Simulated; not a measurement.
**What each rung costs, and what it gives**

Saddle point of CH₇FGaN, closed shell (CH₅FGaN ([CH3][Ga]([NH2])[F]) + H₂ → CH₆GaN ([CH3][GaH][NH2]) + HF; bonds formed: Ga1–H6, F2–H5; bonds broken: Ga1–F2, H5–H6), PBE0-D4/def2-TZVP structure:

```csv
atom,x (Å),y (Å),z (Å)
Ga1,-0.0975,0.1622,-0.1292
F2,1.2649,0.6823,-1.5684
C3,0.7826,-0.7181,1.3654
N4,-1.7147,-0.1603,-0.8940
H5,0.8048,1.5669,-0.9465
H6,0.1837,1.9209,-0.2125
H7,1.8628,-0.5999,1.2745
H8,0.4640,-0.2751,2.3109
H9,0.5450,-1.7828,1.3878
H10,-2.1380,-1.0708,-0.8189
H11,-1.9576,0.2746,-1.7691
```

Barriers are electronic and count from the start structure reached by relaxing down the imaginary mode.

Computed with an electronic-structure code (basis: as named in each row); correlated methods freeze the cores. Filled d shells of the heavier atoms are correlated. The def2 sets are not built for correlating such inner shells, so the correlated values are less sure here. B3LYP uses VWN-RPA correlation. Extrapolation: Hartree–Fock as exp(−7.88 √X), correlation as X^−2.97.

Times are rough, for one single point on 8 threads of a shared host (Intel Xeon Platinum 8488C).

The estimate by CCSD(T) at an estimated basis limit (MP2 extrapolated from triple and quadruple zeta, plus CCSD(T) − MP2 in triple zeta) is 29.39 kcal/mol.

```csv
method,basis,time (s),barrier (kcal/mol),method less estimate
HF,STO-3G,under 1,48.50,19.11
SPW92,def2-SVP,under 1,12.65,-16.75
PBE-D4,STO-3G,under 1,34.86,5.46
PBE-D4,def2-SVP,under 1,20.21,-9.18
B3LYP-D4,6-31G,under 1,34.92,5.53
SPW92,def2-TZVPP,under 1,14.69,-14.70
PBE0-D4,def2-SVP,under 1,22.77,-6.62
PBE-D4,def2-TZVPP,under 1,22.56,-6.83
BLYP-D4,def2-TZVPP,under 1,26.79,-2.61
PBE0-D4,def2-TZVPP,1,24.90,-4.50
B3LYP-D4,def2-TZVPP,1,28.02,-1.37
BHLYP-D4,def2-TZVPP,1,30.82,1.43
CAM-B3LYP-D4,def2-TZVPP,1,27.75,-1.64
r2SCAN-D4,def2-TZVPP,1,24.85,-4.54
r2SCAN0-D4,def2-TZVPP,2,26.46,-2.93
wB97M-V,def2-SVP,2,24.18,-5.22
B2PLYP,def2-TZVPP,2,28.97,-0.42
B97M-V,def2-TZVPP,2,26.43,-2.96
wB97X-V,def2-TZVPP,2,28.23,-1.16
PBE-QIDH,def2-TZVPP,2,27.31,-2.08
RPA on PBE,def2-TZVPP,2,28.50,-0.89
wB97M-V,def2-TZVPP,3,27.64,-1.76
CCSD(T),def2-SVP,3,29.20,-0.20
MP2,def2-QZVPP,8,29.31,-0.08
CCSD(T),def2-TZVPP,45,28.80,-0.60
```

All methods are single points on the PBE0-D4 structures.

T1 diagnostic: at most 0.013.

Labels in which every atom is bracketed show which atoms are joined, not bond orders.
